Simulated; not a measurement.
Reactions of `C[SiH](F)SS`.

Computed with an electronic-structure code on PBE0-D4/def2-TZVP structures; ΔE is electronic, products minus reactants. CBS: MP2 limit from def2 TZ/QZ plus the TZ coupled-cluster correction, frozen cores. This one scheme is used for every species. DFT in def2-TZVPP. Triplets are unrestricted, without spin–orbit coupling. One conformer a species, not always the lowest. Close contacts that the SMILES don't draw, and that count in the energies: S···B 2.08 Å in `CB(C)SS`.

```
                                                   reaction  ωB97M-V (eV)  CCSD(T)/CBS(def2) (eV)
                             `C[SiH](F)SS` → `C[Si](F)(S)S`         -1.13                   -1.13
            `C[SiH](F)SS` + `CCCS` → `C[SiH](F)CS` + `CCSS`          0.59                    0.61
  `C[SiH](F)SS` + `CC[SiH2]O` → `CC[SiH](C)F` + `O[SiH2]SS`         -0.05                   -0.05
    `C[SiH](F)SS` + `CB[SiH3]` → `CB[SiH](C)F` + `[SiH3]SS`          0.23                    0.21
                            `C[SiH](F)SS` → `C[Si]F` + `SS`          2.67                    2.76
`C[SiH](F)SS` + `O[SiH](O)S` → `C[SiH](F)S[SiH](O)O` + `SS`         -0.17                   -0.16
`C[SiH](F)SS` + `CB(C)N=C=O` → `C[SiH](F)N=C=O` + `CB(C)SS`          0.23                    0.17
                     `C[SiH](F)SS` + H₂ → `C[SiH2]SS` + H–F          1.32                    1.26
            `C[SiH](F)SS` → `[CH2]` (triplet) + `F[SiH2]SS`          5.14                    5.09
                  `C[SiH](F)SS` + H₂O → `C[SiH](O)F` + `SS`         -0.48                   -0.44
```

Largest T1 diagnostic: 0.014, for `CB(C)N=C=O`.

Wall times of runs on species here (2 to 14 atoms): PBE0-D4/def2-TZVPP single point (25 runs), 0.05 to 6 s each on 2 to 4 threads, plus one NVIDIA H100 GPU for one of the runs; PBE0-D4/def2-TZVP vibrational analysis (21 runs), 0.15 s to 4.8 min each on 2 to 4 threads. They ran on various AMD EPYC, Arm Neoverse and Intel Xeon processors (where recorded). Some hosts and some GPUs were shared, and the program was a development build.
